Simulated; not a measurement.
H2P, charge +1, singlet, geometry from GFN2-xTB (a state made from the parent by changing its charge); PBE0/6-31G*.

The program was given this input:
Input:
```yaml
crystal:
  periodic: [false, false, false]
  atoms:
    - {symbol: P, position_ang: [0.00298876, -0.00086836, 0.11361593]}
    - {symbol: H, position_ang: [-0.02221062, 1.04462925, -0.84419066]}
    - {symbol: H, position_ang: [-0.02262082, -1.03160389, -0.86004835]}
basis:
  gaussian:
    orbitals: 6-31G*
hamiltonian:
  xc: pbe0
total_charge: 1
```

What the program printed (banner, timings and long lists left out):

```
Functional definition: PBE0
229 factors; integrals over basis functions are off by at most 7.3e-4 eV
mean field evaluation 1: about -9305.5561 eV, gradient 8.3e0 eV
mean field evaluation 2: about -9305.7596 eV, gradient 3.2e0 eV
mean field evaluation 4: about -9305.7878 eV, gradient 8.7e-2 eV
mean field evaluation 8: about -9305.7825 eV, gradient 4.6e-4 eV
mean field -9305.78251200 eV, -341.9811996299 hartree, gradient 5.0e-5 eV, S^2 0.000000; 0 other end points of the search recorded, 0 dependent functions left out
reference -9305.78252884 eV, -341.9812002488 hartree; 8, 8 occupied and 15, 15 virtual orbitals, 229 factors
Total energy: -9305.78252884 eV, -341.9812002488 hartree
```
